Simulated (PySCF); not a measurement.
BeF₂ (SMILES [F][Be][F]), singlet, geometry from GFN2-xTB (such geometries of metal compounds can be far from the true shape).

PySCF was given this input:
```python
from pyscf import gto, scf, dft

mol = gto.Mole()
mol.atom = '''
    Be    0.00000000    0.00000000    0.00000000
    F    -0.00000000   -0.00000000   -1.36953917
    F     0.00000000    0.00000000    1.36953917
'''
mol.basis = '6-311g**'
mol.verbose = 4
mol.build()

mf = dft.RKS(mol)
mf.xc = 'tpss'
mf.kernel()
mf.analyze()
```

### Question
Predict the number of basis functions from TPSS/6-311G** (PySCF).

### Answer
54

### Question
Give the nuclear repulsion energy at the level TPSS/6-311G**.

### Answer
43.4690 Eh

### Question
Give the dipole moment at the level TPSS/6-311G**.

### Answer
0.00 D

### Question
What is the computed HOMO energy (TPSS/6-311G**)?

### Answer
-9.67 eV

### Question
Predict the HOMO-LUMO gap from TPSS/6-311G**.

### Answer
8.78 eV
